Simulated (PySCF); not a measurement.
A calculated (PBEsol, PySCF 2.14, aug-cc-pVQZ-DK3, the spin-free X2C one-electron Hamiltonian (Gaussian nucleus)) atom or ion has these occupied shells.

```csv
shell,electrons,orbital energy (eV),"rms radius, mean of both spins (bohr)"
1s α,1,-98086.8,0.0170
1s β,1,-98086.8,0.0170
2s α,1,-17868.4,0.0684
2s β,1,-17868.4,0.0684
2p α,3,-15258.8,0.0635
2p β,3,-15258.8,0.0635
3s α,1,-4390.5,0.174
3s β,1,-4390.5,0.174
3p α,3,-3647.8,0.178
3p β,3,-3647.8,0.178
3d α,5,-2891.7,0.163
3d β,5,-2891.7,0.163
4s α,1,-1053.2,0.379
4s β,1,-1053.1,0.379
4p α,3,-808.14,0.406
4p β,3,-808.11,0.406
4d α,5,-526.69,0.428
4d β,5,-526.66,0.428
4f α,7,-225.46,0.442
4f β,7,-225.43,0.442
5s α,1,-209.87,0.816
5s β,1,-209.81,0.816
5p α,3,-137.76,0.922
5p β,3,-137.69,0.922
5d α,5,-55.479,1.15
5d β,5,-55.339,1.15
6s α,1,-30.914,1.95
6s β,1,-30.270,1.95
6p α,3,-16.346,2.49
6p β,2,-15.623,2.49
```

Name the element and its charge.

Rn⁺ (radon, charge +1), in [Xe] 4f14 5d10 6s2 6p5, 2P determinant.
